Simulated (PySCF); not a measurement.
H3OSi, charge -1, singlet, geometry from GFN2-xTB (a state made from the parent by changing its charge); WB97X/def2-SV(P) (PySCF).

Input for PySCF:
```python
from pyscf import gto, scf, dft

mol = gto.M(
    atom='''
O     1.11329667   -0.00428073   -0.15043225
Si   -0.40739510    0.00156647    0.05504854
H    -1.09537136    1.34344815   -0.09927575
H    -0.89761417   -0.45334084    1.41538614
H    -1.20985646   -0.87779208   -0.88333201
''',
    basis='def2-sv(p)',
    charge=-1,
    verbose=4,
)

mf = dft.RKS(mol)
mf.xc = 'wb97x'
mf.grids.prune = None
mf.kernel()
```

The log (banner, timings and long lists left out):

```
PySCF version 2.14.0

[INPUT] verbose = 4
[INPUT] num. atoms = 5
[INPUT] num. electrons = 26
[INPUT] charge = -1
[INPUT] spin (= nelec alpha-beta = 2S) = 0
[INPUT] symmetry False subgroup None
[INPUT] Mole.unit = angstrom
[INPUT] Symbol           X                Y                Z      unit          X                Y                Z       unit  Magmom
[INPUT]  1 O      1.113296670000  -0.004280730000  -0.150432250000 AA    2.103825801690  -0.008089407313  -0.284275752802 Bohr   0.0
[INPUT]  2 Si    -0.407395100000   0.001566470000   0.055048540000 AA   -0.769865163490   0.002960199282   0.104026664157 Bohr   0.0
[INPUT]  3 H     -1.095371360000   1.343448150000  -0.099275750000 AA   -2.069951875092   2.538749066054  -0.187603978311 Bohr   0.0
[INPUT]  4 H     -0.897614170000  -0.453340840000   1.415386140000 AA   -1.696244946829  -0.856690028680   2.674692165105 Bohr   0.0
[INPUT]  5 H     -1.209856460000  -0.877792080000  -0.883332010000 AA   -2.286297359436  -1.658786625512  -1.669255575962 Bohr   0.0

nuclear repulsion = 58.8658218201748
number of shells = 20
number of NR pGTOs = 72
number of NR cGTOs = 38
basis = def2-sv(p)
ecp = {}

******** <class 'pyscf.dft.rks.RKS'> ********
method = RKS
initial guess = minao
damping factor = 0
level_shift factor = 0
DIIS = <class 'pyscf.scf.diis.CDIIS'>
diis_start_cycle = 1
diis_space = 8
diis_damp = 0
SCF conv_tol = 1e-09
SCF conv_tol_grad = None
SCF max_cycles = 50
direct_scf = True
direct_scf_tol = 1e-13
XC library pyscf.dft.libxc version 7.1.2
    S. Lehtola, C. Steigemann, M. J. T. Oliveira, and M. A. L. Marques,  SoftwareX 7, 1–5 (2018)
XC functionals = wb97x
    J.-D. Chai and M. Head-Gordon,  J. Chem. Phys. 128, 084106 (2008)
radial grids:
    Treutler-Ahlrichs [JCP 102, 346 (1995); DOI:10.1063/1.469408] (M4) radial grids

becke partition: Becke, JCP 88, 2547 (1988); DOI:10.1063/1.454033
pruning grids: None
grids dens level: 3
symmetrized grids: False
atomic radii adjust function: <function treutler_atomic_radii_adjust>
small_rho_cutoff = 0
Set gradient conv threshold to 3.16228e-05
Initial guess from minao.
tot grids = 102672
init E= -366.113877896808
  HOMO = -0.357190269967531  LUMO = 0.0468294640892482  gap/eV = 10.99394
cycle= 1 E= -366.148935487289  delta_E= -0.0351  |g|= 0.994  |ddm|= 1.99
  HOMO = 0.140573975667761  LUMO = 0.359654698936144  gap/eV = 5.96149
cycle= 2 E= -365.877377799673  delta_E= 0.272  |g|= 1.54  |ddm|= 2.99
  HOMO = -0.095991148133969  LUMO = 0.362590061962078  gap/eV = 12.47863
cycle= 3 E= -366.360936946976  delta_E= -0.484  |g|= 0.0421  |ddm|= 2.01
  HOMO = -0.106206432530595  LUMO = 0.357055231599963  gap/eV = 12.60599
cycle= 4 E= -366.36168359382  delta_E= -0.000747  |g|= 0.00837  |ddm|= 0.104
  HOMO = -0.106813544402637  LUMO = 0.358829351383499  gap/eV = 12.67079
cycle= 5 E= -366.361720365377  delta_E= -3.68e-05  |g|= 0.00241  |ddm|= 0.0257
  HOMO = -0.107541717697268  LUMO = 0.358297002136635  gap/eV = 12.67612
cycle= 6 E= -366.361722890463  delta_E= -2.53e-06  |g|= 0.000483  |ddm|= 0.00681
  HOMO = -0.107434756508518  LUMO = 0.358289758291879  gap/eV = 12.67301
cycle= 7 E= -366.361723029815  delta_E= -1.39e-07  |g|= 8.65e-05  |ddm|= 0.0017
  HOMO = -0.107409444770602  LUMO = 0.358304032487265  gap/eV = 12.67271
cycle= 8 E= -366.361723035743  delta_E= -5.93e-09  |g|= 1.9e-05  |ddm|= 0.000323
  HOMO = -0.107412724922505  LUMO = 0.358303893526855  gap/eV = 12.67279
cycle= 9 E= -366.36172303604  delta_E= -2.98e-10  |g|= 5.02e-06  |ddm|= 7.56e-05
  HOMO = -0.107414045847235  LUMO = 0.358303252306071  gap/eV = 12.67281
Extra cycle  E= -366.361723036059  delta_E= -1.88e-11  |g|= 3.31e-06  |ddm|= 1.62e-05
converged SCF energy = -366.361723036059
```
